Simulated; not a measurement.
C6H4, SMILES `[c]1cc[c]cc1` (near-degenerate singlet) (charge 0, multiplicity 1). This singlet lies within 0.05 eV of the relaxed triplet at the level frozen-core SC-NEVPT2@CASSCF(2e,2o)/cc-pVTZ.

Z-matrix (Å, degrees):
```
C
C 1 1.3379
C 1 1.3379 2 125.53
H 2 1.0801 1 127.97 3 -180.00
H 3 1.0801 1 127.97 2 180.00
C 3 1.4774 5 114.79 1 180.00
C 6 1.3379 3 117.23 5 -180.00
C 7 1.3379 6 125.53 3 0.00
H 6 1.0801 7 127.97 8 -180.00
H 8 1.0801 7 127.97 6 180.00
```
Charge 0, spin multiplicity 1.

The restricted HF start is unstable towards unrestricted orbitals.

Question: Give the natural occupations of the active orbitals, the CASSCF energy and the corrected energy for frozen-core SC-NEVPT2@CASSCF(2e,2o)/cc-pVTZ // B3LYP-D3(BJ)/def2-TZVP run with an electronic-structure code.

Answer: 
```
Property                   Result
-------------------  ------------
natural occupations    1.33, 0.67
CASSCF energy        -229.4590 Ha
corrected energy     -230.3490 Ha
```
